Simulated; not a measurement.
Isolated molecules relaxed with PBE0-D4/def2-TZVP; ΔE leaves out vibrations. CBS: MP2 limit from def2 TZ/QZ plus the TZ coupled-cluster correction, frozen cores. This one scheme is used for every species. Functionals use def2-TZVPP. B3LYP here is the variant with VWN-RPA as its local correlation; programs differ in this. One conformer a species, not always the lowest.

`BC(F)OC#C` + orthosilicic acid → `BO[Si](O)(O)O` + `C#COCF`  (ligand exchange at a B–C bond)

```
             level  ΔE (kJ/mol)  difference from CCSD(T)/CBS
            PBE-D4       -138.8                          3.2
         r2SCAN-D4       -144.6                         -2.6
           PBE0-D4       -142.0                          0.0
          B3LYP-D4       -146.1                         -4.1
           ωB97X-V       -141.5                          0.5
           ωB97M-V       -143.2                         -1.2
            B2PLYP       -146.0                         -4.0
               PBE       -138.2                          3.8
            r2SCAN       -144.4                         -2.4
              PBE0       -141.4                          0.6
             B3LYP       -145.2                         -3.2
     HF/def2-TZVPP       -152.8                        -10.8
    MP2/def2-TZVPP       -146.1                         -4.1
SCS-MP2/def2-TZVPP       -146.7                         -4.7
   CCSD/def2-TZVPP       -144.5                         -2.5
CCSD(T)/def2-TZVPP       -144.3                         -2.3
     HF/def2-QZVPP       -154.5                        -12.5
    MP2/def2-QZVPP       -145.3                         -3.3
SCS-MP2/def2-QZVPP       -145.9                         -3.9
      HF/CBS(def2)       -154.7                        -12.7
     MP2/CBS(def2)       -143.8                         -1.8
    CCSD/CBS(def2)       -142.2                         -0.2
       CCSD(T)/CBS       -142.0                            0
```

Largest T1 diagnostic among the species: 0.013.

From PBE to PBE0 (25 % exact exchange), in def2-TZVPP and without D4, ΔE moves by −3.2 kJ/mol. In def2-TZVPP, CCSD(T) changes the Hartree–Fock value by +8.4 kJ/mol (the triples alone add +0.2 kJ/mol) and MP2 changes it by +6.7 kJ/mol.

CCSD(T)/CBS has its own doubt, a few kJ/mol and more with outer-core shells, so smaller differences from it don't rank the levels.

Wall times of runs on species here (8 to 11 atoms): PBE-D4/def2-TZVPP single point (4 runs), 2.3 to 4.8 s each; B3LYP-D4/def2-TZVPP single point (4 runs), 3.7 to 8 s each; wB97X-V/def2-TZVPP single point (4 runs), 6.5 to 13 s each; MP2/def2-QZVPP single point (3 runs), 20 to 25 s each; PBE0-D4/def2-TZVP relaxation (4 runs), 28 to 85 s each; PBE0-D4/def2-TZVP vibrational analysis (3 runs), 1.8 to 4.1 min each. They ran on 2 to 4 threads of Arm Neoverse V1 or Arm Neoverse V2 (where recorded). Some hosts were shared with other jobs. The program was a development build.
